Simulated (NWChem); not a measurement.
System: C2H4O2Si; SMILES C1=CO[SiH2]O1

Parts of the log:

```
             Northwest Computational Chemistry Package (NWChem) 7.3.0
             --------------------------------------------------------

                             Geometry "geometry" -> ""
                             -------------------------

 Output coordinates in angstroms (scale by  1.889725989 to convert to a.u.)

  No.       Tag          Charge          X              Y              Z
 ---- ---------------- ---------- -------------- -------------- --------------
    1 C                    6.0000     0.00000000    -0.66963200     1.27189100
    2 C                    6.0000     0.00000000     0.66963200     1.27189100
    3 O                    8.0000     0.00000000     1.25329300     0.02658600
    4 Si                  14.0000     0.00000000     0.00000000    -1.11103700
    5 O                    8.0000     0.00000000    -1.25329300     0.02658600
    6 H                    1.0000     0.00000000    -1.33981800     2.13044900
    7 H                    1.0000     0.00000000     1.33981800     2.13044900
    8 H                    1.0000    -1.22414300     0.00000000    -1.95465500
    9 H                    1.0000     1.22414300     0.00000000    -1.95465500

 Effective nuclear repulsion energy (a.u.)     233.1831959677

                                 NWChem DFT Module
                                 -----------------

 Summary of "ao basis" -> "ao basis" (spherical)
 ------------------------------------------------------------------------------
       Tag                 Description            Shells   Functions and Types
 ---------------- ------------------------------  ------  ---------------------
 C                          def2-svp                 6       14   3s2p1d
 O                          def2-svp                 6       14   3s2p1d
 Si                         def2-svp                 8       18   4s3p1d
 H                          def2-svp                 3        5   2s1p

 in cosmo_initialize ...
 calling solv_data for solv:h2o

 solvent parameters
 solvname_short: h2o
 solvname_long:  water
 dielec:       78.4000
 dielecinf:     1.7769
 aqueous SMD model solvent descriptors
 dielec:       78.4000
 sola:          0.8200

          ---------------
          -cosmo- solvent
          ---------------
 Cosmo: York-Karplus, doi: 10.1021/jp992097l
 dielectric constant -eps-     =  78.40
 screen = (eps-1)/(eps    )    =   0.98724
 surface charge correction     = lagrangian

   van der Waals surface
 --------------------------

 ---------- ATOMIC COORDINATES (A.U.) ------------ VDWR(ANG.) --
     1    0.00000000   -1.26542099    2.40352548     1.850
     2    0.00000000    1.26542099    2.40352548     1.850
     3    0.00000000    2.36838035    0.05024026     1.520
     4    0.00000000    0.00000000   -2.09955549     2.470
     5    0.00000000   -2.36838035    0.05024026     1.520
     6    0.00000000   -2.53188889    4.02596484     1.200
     7    0.00000000    2.53188889    4.02596484     1.200
     8   -2.31329484    0.00000000   -3.69376235     1.200
     9    2.31329484    0.00000000   -3.69376235     1.200
 number of segments per atom =        128
 number of   points per atom =        128
 atom (   nspa,  nppa )
 ----------------------
    1 (     54,     0 )       0
    2 (     54,     0 )       0
    3 (     32,     0 )       0
    4 (     96,     0 )       0
    5 (     32,     0 )       0
    6 (     54,     0 )       0
    7 (     54,     0 )       0
    8 (     32,     0 )       0
    9 (     32,     0 )       0
 number of -cosmo- surface points =      440
 molecular surface =    112.946 angstrom**2
 molecular volume  =     94.143 angstrom**3
 -lineq- algorithm             =   0
 -bem- low  level              =   3
 -bem- from -octahedral-
 gaussian surface charge width =   4.50000
 degree of switching           =   1.00000
 switching function tolerance  =   0.00010
 atomic radii =
 --------------
    1  6.000  1.850
    2  6.000  1.850
    3  8.000  1.520
    4 14.000  2.470
    5  8.000  1.520
    6  1.000  1.200
    7  1.000  1.200
    8  1.000  1.200
    9  1.000  1.200
 ...... end of -cosmo- initialization ......

 nat:                     9
 ixmem:                  4523
 calling mnsol_interface()
 G(SMD-CDS) energy (kcal/mol)  =     3.613
 SMD-CDS SASA (angstrom**2)    =   131.691

            General Information
            -------------------
          SCF calculation type: DFT
          Wavefunction type:  closed shell.
          No. of atoms     :     9
          No. of electrons :    46
           Alpha electrons :    23
            Beta electrons :    23
          Charge           :     0
          Spin multiplicity:     1
          Use of symmetry is: off; symmetry adaption is: off
          Maximum number of iterations: 150
          AO basis - number of functions:    94
                     number of shells:    44
          Convergence on energy requested:  1.00D-06
          Convergence on density requested:  1.00D-05
          Convergence on gradient requested:  5.00D-04

              XC Information
              --------------
                         PBE0 Method XC Functional
                     Hartree-Fock (Exact) Exchange  0.250
          PerdewBurkeErnzerhof Exchange Functional  0.750
            Perdew 1991 LDA Correlation Functional  1.000 local
           PerdewBurkeErnz. Correlation Functional  1.000 non-local

             Grid Information
             ----------------
          Grid used for XC integration:  medium
          Radial quadrature: Mura-Knowles
          Angular quadrature: Lebedev.
          Tag              B.-S. Rad. Rad. Pts. Rad. Cut. Ang. Pts.
          ---              ---------- --------- --------- ---------
          C                   0.70       49          10.0       434
          O                   0.60       49          10.0       434
          Si                  1.10       88          10.0       590
          H                   0.35       45          11.0       434
          Grid pruning is: on
          Number of quadrature shells:   464
          Spatial weights used:  Erf1

      Superposition of Atomic Density Guess
      -------------------------------------

 Sum of atomic energies:        -515.36758917

      Non-variational initial energy
      ------------------------------

 Total energy =    -517.829997
 1-e energy   =   -1173.019316
 2-e energy   =     422.006124
 HOMO         =      -0.230681
 LUMO         =       0.058624

   convergence    iter        energy       DeltaE   RMS-Dens  Diis-err
 ---------------- ----- ----------------- --------- --------- ---------
     COSMO gas phase
 d= 0,ls=0.0,diis     1   -517.8643405366 -7.51D+02  1.32D-02  6.92D-01
 d= 0,ls=0.0,diis     2   -517.8409634861  2.34D-02  7.17D-03  1.11D+00
 d= 0,ls=0.0,diis     3   -517.9449024482 -1.04D-01  1.33D-03  3.26D-02
 d= 0,ls=0.0,diis     4   -517.9478164442 -2.91D-03  3.70D-04  1.19D-03
 d= 0,ls=0.0,diis     5   -517.9479566103 -1.40D-04  5.62D-05  2.92D-05
  Resetting Diis
 d= 0,ls=0.0,diis     6   -517.9479603071 -3.70D-06  1.11D-05  1.14D-06
 d= 0,ls=0.0,diis     7   -517.9479604388 -1.32D-07  6.65D-06  1.57D-07

   convergence    iter        energy       DeltaE   RMS-Dens  Diis-err
 ---------------- ----- ----------------- --------- --------- ---------
     COSMO solvation phase
 d= 0,ls=0.0,diis     1   -517.9491937659 -1.23D-03  1.56D-03  2.94D-03
 d= 0,ls=0.0,diis     2   -517.9498865669 -6.93D-04  3.61D-04  1.66D-03
 d= 0,ls=0.0,diis     3   -517.9500087385 -1.22D-04  1.50D-04  4.37D-04
 d= 0,ls=0.0,diis     4   -517.9500489323 -4.02D-05  3.51D-05  1.60D-05
 d= 0,ls=0.0,diis     5   -517.9500506955 -1.76D-06  9.12D-06  1.35D-06
 d= 0,ls=0.0,diis     6   -517.9500508635 -1.68D-07  1.58D-06  8.55D-09

         Total DFT energy =     -517.950050863507
      One electron energy =    -1176.780171058155
           Coulomb energy =      475.290419329950
    Exchange-Corr. energy =      -50.114029964158
 Nuclear repulsion energy =      233.183195967691

             COSMO energy =        0.470534861165

 Numeric. integr. density =       46.000001738289

                                COSMO-SMD solvation results
                                ---------------------------

             internal energy in gas <Psi(g)|H|Psi(g)> =      -517.947960438840
         internal energy in solvent <Psi(s)|H|Psi(s)> =      -517.946968036950
                               delta internal energy  =         0.000992401889 (    0.62 kcal/mol)
   total free energy in solvent <Psi(s)|H+V/2|Psi(s)> =      -517.955808104290
 polarization energy contribution <Psi(s)|V/2|Psi(s)> =        -0.008840067340 (   -5.55 kcal/mol)
    total free energy in solvent including G(SMD-CDS) =      -517.950050863507
                       G(SMD-CDS) energy contribution =         0.005757240783 (    3.61 kcal/mol)
     1 M fixed-concentration free energy of solvation =        -0.002090424668 (   -1.31 kcal/mol)

                       DFT Final Molecular Orbital Analysis
                       ------------------------------------

 Vector   21  Occ=2.000000D+00  E=-3.774026D-01
              MO Center=  9.3D-09,  1.8D-06,  4.9D-01, r^2= 3.2D+00
   Bfn.  Coefficient  Atom+Function         Bfn.  Coefficient  Atom+Function
  ----- ------------  ---------------      ----- ------------  ---------------
    33      0.296976  3 O  py                65     -0.296976  5 O  py
     5      0.270594  1 C  py                19     -0.270594  2 C  py
    36      0.210893  3 O  py                68     -0.210892  5 O  py
    52     -0.200735  4 Si pz                75     -0.192287  6 H  s
    80     -0.192287  7 H  s                 46      0.139704  4 Si s

 Vector   22  Occ=2.000000D+00  E=-3.625553D-01
              MO Center= -1.5D-08,  4.2D-08, -1.2D+00, r^2= 3.2D+00
   Bfn.  Coefficient  Atom+Function         Bfn.  Coefficient  Atom+Function
  ----- ------------  ---------------      ----- ------------  ---------------
    85      0.306751  8 H  s                 90     -0.306751  9 H  s
    50     -0.275759  4 Si px                86      0.182959  8 H  s
    91     -0.182959  9 H  s                  4      0.165211  1 C  px
    18      0.165211  2 C  px                47      0.147940  4 Si px
    53     -0.147069  4 Si px                 7      0.103720  1 C  px

 Vector   23  Occ=2.000000D+00  E=-2.315562D-01
              MO Center= -9.6D-10,  4.1D-09,  6.8D-01, r^2= 2.6D+00
   Bfn.  Coefficient  Atom+Function         Bfn.  Coefficient  Atom+Function
  ----- ------------  ---------------      ----- ------------  ---------------
     4      0.347221  1 C  px                18      0.347221  2 C  px
    32     -0.289805  3 O  px                64     -0.289805  5 O  px
     7      0.253027  1 C  px                21      0.253027  2 C  px
    35     -0.249759  3 O  px                67     -0.249759  5 O  px
    86     -0.165450  8 H  s                 91      0.165450  9 H  s

 Vector   24  Occ=0.000000D+00  E= 1.369175D-02
              MO Center=  4.2D-10, -1.3D-08, -1.4D+00, r^2= 3.2D+00
   Bfn.  Coefficient  Atom+Function         Bfn.  Coefficient  Atom+Function
  ----- ------------  ---------------      ----- ------------  ---------------
    54      1.025259  4 Si py                31     -0.368109  3 O  s
    63      0.368109  5 O  s                 51      0.286425  4 Si py
     3      0.243402  1 C  s                 17     -0.243402  2 C  s
     8      0.204912  1 C  py                22      0.204912  2 C  py
    76      0.165247  6 H  s                 81     -0.165247  7 H  s

 Vector   25  Occ=0.000000D+00  E= 3.462289D-02
              MO Center=  1.0D-09,  1.6D-08,  1.2D+00, r^2= 2.2D+00
   Bfn.  Coefficient  Atom+Function         Bfn.  Coefficient  Atom+Function
  ----- ------------  ---------------      ----- ------------  ---------------
     7      0.651602  1 C  px                21     -0.651602  2 C  px
     4      0.448274  1 C  px                18     -0.448274  2 C  px
    35      0.216073  3 O  px                67     -0.216073  5 O  px
    32      0.175132  3 O  px                64     -0.175132  5 O  px
    56      0.082099  4 Si d -2              77      0.026558  6 H  px

 Vector   26  Occ=0.000000D+00  E= 5.695637D-02
              MO Center=  2.3D-09, -1.4D-09, -1.1D+00, r^2= 3.5D+00
   Bfn.  Coefficient  Atom+Function         Bfn.  Coefficient  Atom+Function
  ----- ------------  ---------------      ----- ------------  ---------------
    55      1.593489  4 Si pz                86      0.647802  8 H  s
    91      0.647802  9 H  s                 31     -0.464511  3 O  s
    63     -0.464511  5 O  s                 45     -0.301090  4 Si s
    46      0.215912  4 Si s                 52      0.187429  4 Si pz
    36      0.169992  3 O  py                68     -0.169992  5 O  py

     Multipole analysis of the density
     ---------------------------------

     L   x y z        total         alpha         beta         nuclear
     -   - - -        -----         -----         ----         -------
     0   0 0 0     -0.000000    -23.000000    -23.000000     46.000000

     1   1 0 0      0.000000      0.000000      0.000000      0.000000
     1   0 1 0      0.000000      0.000000      0.000000      0.000000
     1   0 0 1      0.038206     -0.439286     -0.439286      0.916778

     2   2 0 0    -27.771852    -19.237259    -19.237259     10.702666
     2   1 1 0      0.000000      0.000000      0.000000      0.000000
     2   1 0 1     -0.000000     -0.000000     -0.000000      0.000000
     2   0 2 0    -29.030537    -75.407275    -75.407275    121.784014
     2   0 1 1      0.000000      0.000000      0.000000      0.000000
     2   0 0 2    -21.558440   -106.170227   -106.170227    190.782014
```

Level: PBE0/def2-SVP, SMD on the gas-phase geometry. The geometry was optimised at PBE0/def2-SVP. Solvent: water.

Question: Reconstruct the input file.

Answer: One answer among several that fit: the input that was run:
```
start job
memory heap 200 mb stack 900 mb global 1100 mb
geometry units angstroms noautosym nocenter noautoz
  C      0.000000    -0.669632     1.271891
  C      0.000000     0.669632     1.271891
  O      0.000000     1.253293     0.026586
  Si     0.000000     0.000000    -1.111037
  O      0.000000    -1.253293     0.026586
  H      0.000000    -1.339818     2.130449
  H      0.000000     1.339818     2.130449
  H     -1.224143     0.000000    -1.954655
  H      1.224143     0.000000    -1.954655
end
basis spherical
  * library def2-svp
end
dft
  xc pbe0
  iterations 150
end
cosmo
  do_cosmo_smd true
  solvent water
end
task dft energy
```
